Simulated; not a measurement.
Computed with an electronic-structure code on PBE0-D4/def2-TZVP structures; ΔE is electronic, products minus reactants. CCSD(T)/CBS adds triple-zeta CCSD(T) − MP2 to the extrapolated MP2 energy (def2 sets, frozen cores). DFT in def2-TZVPP. B3LYP here is the variant with VWN-RPA as its local correlation; programs differ in this. For Ga outer-core shells are correlated without core-valence functions, which leaves a few kJ/mol of doubt a bond. Scalar relativity is left out up to krypton. One conformer a species, not always the lowest.

Consider the formal exchange of groups at a C–N bond: `C[N](C)[GaH2]` + `CCCCCCC` → `CCCCCC(C)C` + `C[NH][GaH2]`.

`C[N](C)[GaH2]`:

Cartesian coordinates in Å:
```
C 0.796 -1.099 0.350
N -0.054 -0.007 -0.048
C 0.275 1.229 0.614
Ga -1.401 -0.171 -1.261
H 0.517 -2.016 -0.171
H 1.853 -0.891 0.127
H 0.727 -1.290 1.431
H 1.310 1.538 0.402
H 0.184 1.139 1.706
H -0.388 2.032 0.287
H -1.605 -1.593 -1.872
H -2.213 1.128 -1.565
```

`CCCCCCC`:

Cartesian coordinates in Å:
```
C 1.207 3.066 0.271
C 0.495 2.319 1.388
C -0.435 1.214 0.903
C 0.268 0.064 0.199
C -0.678 -1.053 -0.208
C 0.014 -2.209 -0.910
C -0.941 -3.319 -1.312
H 1.871 2.411 -0.297
H 1.814 3.883 0.666
H 0.487 3.497 -0.432
H 1.237 1.890 2.072
H -0.085 3.033 1.982
H -0.991 0.815 1.760
H -1.186 1.645 0.229
H 0.789 0.431 -0.692
H 1.045 -0.342 0.860
H -1.458 -0.646 -0.864
H -1.201 -1.430 0.681
H 0.794 -2.614 -0.254
H 0.535 -1.832 -1.798
H -1.711 -2.948 -1.994
H -1.451 -3.735 -0.438
H -0.420 -4.138 -1.813
```

`CCCCCC(C)C`:

Z-matrix (Å, degrees):
```
C
C 1 1.519
H 1 1.094 2 111.1
H 1 1.094 2 111.1 3 -119.5
H 1 1.092 2 111.7 3 120.2
C 2 1.520 1 113.1 3 59.8
H 2 1.096 1 109.6 3 -178.2
H 2 1.096 1 109.7 3 -62.3
C 6 1.520 2 113.1 1 179.6
H 6 1.098 2 109.3 1 -58.3
H 6 1.096 2 108.9 1 56.9
C 9 1.523 6 114.4 2 175.6
H 9 1.096 6 108.8 2 54.2
H 9 1.096 6 109.2 2 -60.6
C 12 1.528 9 116.1 6 59.6
H 12 1.097 9 108.8 6 -62.9
H 12 1.098 9 108.9 6 -177.9
C 15 1.522 12 112.2 9 58.0
C 15 1.522 12 110.0 9 -178.4
H 15 1.097 12 108.2 9 -61.1
H 18 1.095 15 110.7 12 58.5
H 18 1.092 15 112.1 12 -61.8
H 18 1.093 15 111.0 12 177.9
H 19 1.093 15 111.4 12 177.4
H 19 1.093 15 111.4 12 56.8
H 19 1.095 15 110.7 12 -62.9
```

`C[NH][GaH2]`:

Z-matrix (Å, degrees):
```
C
N 1 1.443
H 1 1.097 2 112.4
H 1 1.093 2 109.8 3 119.3
H 1 1.097 2 112.4 3 -121.5
Ga 2 1.815 1 127.7 3 -119.3
H 2 1.008 1 113.1 3 60.7
H 6 1.561 2 116.6 1 -180.0
H 6 1.562 2 116.0 1 -0.0
```

```json
{"level": "PBE-D4", "ΔE (kJ/mol)": "-25.4", "difference from CCSD(T)/CBS": "6.3"}
{"level": "revPBE-D4", "ΔE (kJ/mol)": "-25.4", "difference from CCSD(T)/CBS": "6.3"}
{"level": "BLYP-D4", "ΔE (kJ/mol)": "-23.0", "difference from CCSD(T)/CBS": "8.7"}
{"level": "B3LYP-D4", "ΔE (kJ/mol)": "-25.4", "difference from CCSD(T)/CBS": "6.3"}
{"level": "ωB97M-V", "ΔE (kJ/mol)": "-31.9", "difference from CCSD(T)/CBS": "-0.2"}
{"level": "PBE-QIDH", "ΔE (kJ/mol)": "-30.1", "difference from CCSD(T)/CBS": "1.6"}
{"level": "r2SCAN", "ΔE (kJ/mol)": "-27.6", "difference from CCSD(T)/CBS": "4.1"}
{"level": "PBE0", "ΔE (kJ/mol)": "-26.2", "difference from CCSD(T)/CBS": "5.5"}
{"level": "r2SCANh", "ΔE (kJ/mol)": "-28.4", "difference from CCSD(T)/CBS": "3.3"}
{"level": "CAM-B3LYP", "ΔE (kJ/mol)": "-25.6", "difference from CCSD(T)/CBS": "6.1"}
{"level": "HF/def2-TZVPP", "ΔE (kJ/mol)": "-25.6", "difference from CCSD(T)/CBS": "6.1"}
{"level": "MP2/def2-TZVPP", "ΔE (kJ/mol)": "-32.3", "difference from CCSD(T)/CBS": "-0.6"}
{"level": "SCS-MP2/def2-TZVPP", "ΔE (kJ/mol)": "-29.7", "difference from CCSD(T)/CBS": "2.0"}
{"level": "HF/def2-QZVPP", "ΔE (kJ/mol)": "-25.6", "difference from CCSD(T)/CBS": "6.1"}
{"level": "HF/CBS(def2)", "ΔE (kJ/mol)": "-25.6", "difference from CCSD(T)/CBS": "6.1"}
{"level": "MP2/CBS(def2)", "ΔE (kJ/mol)": "-33.9", "difference from CCSD(T)/CBS": "-2.2"}
{"level": "CCSD(T)/CBS", "ΔE (kJ/mol)": "-31.7", "difference from CCSD(T)/CBS": "0"}
```

Largest T1 diagnostic among the species: 0.015.

In def2-TZVPP, CCSD(T) changes the Hartree–Fock value by −4.6 kJ/mol (the triples alone add −0.0 kJ/mol) and MP2 changes it by −6.7 kJ/mol. At CCSD(T), def2-SVP lies +6.1 kJ/mol from the extrapolated value and def2-TZVPP +1.6 kJ/mol. Leaving LDA and LC-ωPBE aside and taking each functional with its dispersion term where it has one, the values spread over 8.9 kJ/mol, from ωB97M-V to BLYP-D4. LDA lies −3.9 kJ/mol from PBE without D4.

CCSD(T)/CBS has its own doubt, a few kJ/mol and more with outer-core shells, so smaller differences from it don't rank the levels.

Wall-clock times of runs on species here (9 to 26 atoms): PBE0-D4/def2-TZVPP single point (4 runs), 1.7 to 8 s each on 3 to 6 threads, plus one NVIDIA H100 GPU for 2 of the runs; LC-wPBE/def2-TZVPP single point (3 runs), 1.8 to 7 s each on 4 to 6 threads, plus one NVIDIA H100 GPU for one of the runs; B3LYP-D4/def2-TZVPP single point (4 runs), 2.4 to 6 s each on 3 to 6 threads, plus one NVIDIA H100 GPU for 2 of the runs; B97M-V/def2-TZVPP single point (4 runs), 3.6 to 11 s each on 3 to 6 threads, plus one NVIDIA H100 GPU for 2 of the runs; PBE0-D4/def2-TZVP relaxation (4 runs), 15 to 36 s each on 3 to 6 threads, plus one NVIDIA H100 GPU for 2 of the runs; PBE0-D4/def2-TZVP vibrational analysis (2 runs), 68 s to 2.8 min each on 4 threads. The processor was Arm Neoverse V1 (where recorded). Some hosts and some GPUs were shared, so the times are rough. The program was a development build.
